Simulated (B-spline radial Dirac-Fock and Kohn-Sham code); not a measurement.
# Es³⁺ 3d3/2: cross section and angular parameters

System: einsteinium as Es³⁺ in the configuration [Rn] 5f10; threshold 4658.4 eV (orbital energy of the model). These are calculated numbers from a radial atomic solver; the model is Dirac-Hartree-Slater photoionisation with a Latter tail; cross sections with all multipoles, angular parameters from the dipole term and its interference with E2.

The run's input, task.json:

```json
{"items": [{
  "Z": 99,
  "q": 3,
  "cfg": [[1, 0, 2], [2, 0, 2], [2, 1, 6], [3, 0, 2], [3, 1, 6], [3, 2, 10], [4, 0, 2], [4, 1, 6], [4, 2, 10], [4, 3, 14], [5, 0, 2], [5, 1, 6], [5, 2, 10], [5, 3, 10], [6, 0, 2], [6, 1, 6]],
  "A": 252,
  "rrms": 5.8505,
  "do": "xps",
  "hv": [59.2, 60, 66.5, 66.9, 80.3, 100, 105.0, 254.0, 385.0, 389.0, 600, 652.0, 1030.0, 2000, 2640.0, 2830.0, 2880.0, 2890.0, 3850.0, 4000, 4100.0, 4830.0, 5330.0, 5414.7, 6790.0, 7270.0, 8047.8, 8430.0, 8770.0, 12000]
}]}
```

Launch: `python xray2_run.py task.json out`

```
hν (eV)  σ (kb)      β       γ       δ
   4830     128  0.334  -0.165  -0.046
   5330    97.8  0.617  -0.352  -0.045
 5414.7    93.8  0.658  -0.363  -0.037
   6790    50.0  1.045  -0.223   0.058
   7270    41.1  1.114  -0.120   0.077
 8047.8    30.6  1.193   0.057   0.100
   8430    26.7  1.222   0.145   0.109
   8770       ?      ?       ?       ?
  12000    9.06  1.340   0.902   0.162
```

Q: Give the values at 8770 eV.

A: σ = 23.7 kb, β = 1.244, γ = 0.223, δ = 0.117.
